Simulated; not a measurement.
Results of a calculation; reference values are marked as such.
N, configuration [He] 2s2 2p(up 2, down 1) (spins set by hand, not the high-spin state).

Code: a radial shooting solver on a logarithmic mesh with Libxc functionals. Model: scalar-relativistic Kohn-Sham, r2SCAN, spin-polarised, spherical densities, finite nucleus; meta-GGA in the generalised Kohn-Sham scheme; Fermi nuclear charge, rms radius 2.5582 fm.

Energy parts (eV):
total: -1482.340
kinetic: 1479.379
electron-nucleus: -3486.985
Hartree: 704.778
exchange-correlation: -179.511

Orbitals (lengths in bohr, moments of r in powers of bohr; <r^-3> diverges for s and p1/2; r(max) is where P^2 peaks):
[
 {"orbital": "1s up", "occ.": "1", "eigenvalue (eV)": "-389.8070", "<1/r>": "6.645", "r(max)": "0.1483", "<r^-3>": "-", "<r>": "0.2294"},
 {"orbital": "1s down", "occ.": "1", "eigenvalue (eV)": "-389.1311", "<1/r>": "6.654", "r(max)": "0.1482", "<r^-3>": "-", "<r>": "0.2289"},
 {"orbital": "2s up", "occ.": "1", "eigenvalue (eV)": "-20.4907", "<1/r>": "1.111", "r(max)": "1.008", "<r^-3>": "-", "<r>": "1.308"},
 {"orbital": "2s down", "occ.": "1", "eigenvalue (eV)": "-18.5193", "<1/r>": "1.085", "r(max)": "1.020", "<r^-3>": "-", "<r>": "1.337"},
 {"orbital": "2p up", "occ.": "2", "eigenvalue (eV)": "-8.0298", "<1/r>": "0.9513", "r(max)": "0.9735", "<r^-3>": "3.178", "<r>": "1.443"},
 {"orbital": "2p down", "occ.": "1", "eigenvalue (eV)": "-6.1208", "<1/r>": "0.9103", "r(max)": "1.004", "<r^-3>": "2.919", "<r>": "1.533"}
]

The highest occupied level is 2p down at -6.121 eV. The spin density at the nucleus is 0.0506 e/bohr^3 (1s -0.2425, 2s 0.2931). Summed over all electrons, <r^2> = 12.94 bohr^2, which gives a Langevin (diamagnetic) susceptibility term of -10.2 x 10^-6 cm^3/mol. The density falls to 0.001 e/bohr^3 at r = 3.45 bohr.

Run on one thread of a shared host, so times are rough (Intel(R) Xeon(R) Platinum 8375C CPU @ 2.90GHz): 0.11 s of CPU time, 0.11 s wall, 16 iterations on 2208 mesh points.
